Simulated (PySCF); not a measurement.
Input for PySCF:
```python
from pyscf import gto, scf, cc

mol = gto.M(
    atom='''
Si   -0.25545520    0.38837916    0.50410811
H    -0.60209363    1.47144592   -0.46443587
N     0.41416313   -0.68604256   -0.64975825
H     0.49147272   -0.52045741   -1.64375077
H     0.78785188   -1.58599880   -0.40101920
''',
    basis='aug-cc-pvdz',
    verbose=4,
    max_memory=1800,
)

mf = scf.RHF(mol)
mf.kernel()

mycc = cc.CCSD(mf, frozen=6)
mycc.kernel()
et = mycc.ccsd_t()
print('E(CCSD(T)) = %.10f' % (mycc.e_tot + et))
```

What is the computed MP2 correlation energy (CCSD(T)/aug-cc-pVDZ (PySCF))?

-0.2761 Eh

Estimate the T1 diagnostic that CCSD(T)/aug-cc-pVDZ returns for this input.

0.016

What nuclear repulsion energy does CCSD(T)/aug-cc-pVDZ give?

50.9138 Eh

Give the coupled-cluster correlation energy (without the perturbative part) at the level CCSD(T)/aug-cc-pVDZ.

-0.3051 Eh
